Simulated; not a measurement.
Input file for `CC(C)[NH][InH][Cl]`:

```yaml
crystal:
  periodic: [false, false, false]
  atoms:
    - {symbol: C, position_ang: [0.411653, 0.977853, 1.040482]}
    - {symbol: C, position_ang: [0.534912, 0.448366, -0.373715]}
    - {symbol: C, position_ang: [1.687009, -0.541512, -0.485924]}
    - {symbol: N, position_ang: [-0.714506, -0.139948, -0.807010]}
    - {symbol: In, position_ang: [-2.375138, -0.548606, 0.212741]}
    - {symbol: Cl, position_ang: [-3.775118, -1.717582, -1.262227]}
    - {symbol: H, position_ang: [-0.393439, 1.713881, 1.120916]}
    - {symbol: H, position_ang: [1.337495, 1.460174, 1.358894]}
    - {symbol: H, position_ang: [0.206968, 0.161186, 1.742604]}
    - {symbol: H, position_ang: [0.767255, 1.305804, -1.025243]}
    - {symbol: H, position_ang: [1.770658, -0.927996, -1.504725]}
    - {symbol: H, position_ang: [1.523102, -1.390450, 0.183989]}
    - {symbol: H, position_ang: [2.639433, -0.071090, -0.226175]}
    - {symbol: H, position_ang: [-0.672926, -0.524486, -1.739495]}
    - {symbol: H, position_ang: [-2.947368, -0.205604, 1.764897]}
basis:
  gaussian: {orbitals: def2-TZVPP}
correlation: {method: ccsd_t}
```

```sh
$ dft run in.yaml --threads 2 --pin off --events-out ev --progress --plain --max-ram 32768MiB --backend cuda --devices 0, --max-vram 18GiB
```

Output of the program, abridged:

```
Functional definition: HF
2179 factors; integrals over basis functions are off by at most 9.7e-4 eV
mean field evaluation 1: about -22365.4481 eV, gradient 4.8e1 eV
mean field evaluation 2: about -22365.6291 eV, gradient 4.7e1 eV
mean field evaluation 4: about -22371.3380 eV, gradient 5.9e0 eV
mean field evaluation 8: about -22371.4474 eV, gradient 2.9e-1 eV
mean field evaluation 16: about -22371.4480 eV, gradient 9.6e-7 eV
mean field -22371.44804005 eV, -822.1355515598 hartree, gradient 9.6e-7 eV, S^2 0.000000; 0 other end points of the search recorded, 0 dependent functions left out
13 core orbitals not correlated: weight in the atoms' cores, before any rotation towards them, 1.000 or more for the frozen orbitals, at most 0.000 for the correlated occupied ones
reference -22371.44804005 eV, -822.1355515598 hartree; 23, 23 occupied and 306, 306 virtual orbitals, 2179 factors
second order -33.20971132 eV of doubles, -0.00000000 eV of singles
cycle   1  -33.63468326 eV  change   -4.2e-1 eV  update   1.3e-1
cycle   2  -34.41098968 eV  change   -7.8e-1 eV  update   3.8e-2
cycle   3  -34.58629387 eV  change   -1.8e-1 eV  update   2.4e-2
cycle   4  -34.57916385 eV  change    7.1e-3 eV  update   7.5e-3
cycle   5  -34.57280747 eV  change    6.4e-3 eV  update   4.6e-3
cycle   6  -34.57418525 eV  change   -1.4e-3 eV  update   1.8e-3
cycle   7  -34.57396452 eV  change    2.2e-4 eV  update   7.7e-4
cycle   8  -34.57392557 eV  change    3.9e-5 eV  update   2.1e-4
cycle   9  -34.57404086 eV  change   -1.2e-4 eV  update   7.0e-5
cycle  10  -34.57403416 eV  change    6.7e-6 eV  update   2.1e-5
perturbative correction -1.34682662 eV, -0.0494949654 hartree
Total energy: -22407.36890083 eV, -823.4556188455 hartree
```

Run time 25 s (2 threads of an AMD EPYC 7R13 on a shared host and a share of an NVIDIA H100 80 GB); peak host memory 0.83 GiB.

Correlation energy per correlated electron: -0.781 eV. T1 diagnostic: 0.0137.
